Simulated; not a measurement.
Species: At. Configuration: [Hg] 6p5.

Calculated with a radial shooting solver on a logarithmic mesh with Libxc functionals: scalar-relativistic Kohn-Sham, MS2 meta-GGA, spin-polarised, spherical densities, finite nucleus; open shells are filled with parallel spins first (spin-orbit coupling, left out, can overturn this in heavy ions); meta-GGA in the generalised Kohn-Sham scheme; Fermi nuclear charge, rms radius 5.5391 fm.

Energy parts (eV):
total: -622036.81
kinetic: 710197.57
electron-nucleus: -1558302.01
Hartree: 237213.96
exchange-correlation: -11146.34

Orbitals (lengths in bohr, moments of r in powers of bohr; r(max) is where P^2 peaks):
orbital,occ.,eigenvalue (eV),r(max),<1/r>,<r>
1s up,1,-95918.88,0.009297,107.2,0.01528
1s down,1,-95918.87,0.009297,107.2,0.01528
2s up,1,-17401.10,0.05429,25.23,0.06428
2s down,1,-17401.10,0.05429,25.23,0.06428
2p up,3,-14797.46,0.04556,21.86,0.05883
2p down,3,-14797.45,0.04556,21.86,0.05883
3s up,1,-4251.120,0.1531,9.344,0.1658
3s down,1,-4251.107,0.1531,9.344,0.1658
3p up,3,-3510.471,0.1541,8.374,0.1684
3p down,3,-3510.456,0.1541,8.374,0.1684
3d up,5,-2789.335,0.1258,7.831,0.1529
3d down,5,-2789.321,0.1258,7.831,0.1529
4s up,1,-1004.796,0.3434,4.037,0.3630
4s down,1,-1004.781,0.3434,4.037,0.3630
4p up,3,-761.7286,0.3634,3.613,0.3880
4p down,3,-761.7144,0.3634,3.613,0.3880
4d up,5,-490.5255,0.3683,3.255,0.4062
4d down,5,-490.5064,0.3683,3.256,0.4062
4f up,7,-194.7516,0.3278,2.882,0.4178
4f down,7,-194.7247,0.3278,2.882,0.4178
5s up,1,-187.1109,0.7367,1.732,0.7903
5s down,1,-187.0850,0.7367,1.731,0.7905
5p up,3,-117.5843,0.8201,1.494,0.8953
5p down,3,-117.5760,0.8203,1.493,0.8953
5d up,5,-39.8424,0.9624,1.169,1.123
5d down,5,-39.7817,0.9623,1.171,1.120
6s up,1,-19.7214,1.727,0.6487,1.984
6s down,1,-18.9449,1.716,0.6567,1.964
6p up,3,-7.1617,2.178,0.4861,2.606
6p down,2,-6.3466,2.178,0.4816,2.643

The highest occupied level is 6p down at -6.347 eV. For comparison, the ionisation energy in NIST's Atomic Spectra Database is 9.318 eV (measured). In exact Kohn-Sham theory the highest level is minus the ionisation energy, but local and semilocal functionals leave it too shallow, through self-interaction and a potential that decays too fast; potentials with the right tail come closer. The density falls to 0.001 e/bohr^3 at r = 4.64 bohr.

Time and hardware: the calculation behind this needed 0.26 s on one thread (processor not recorded).
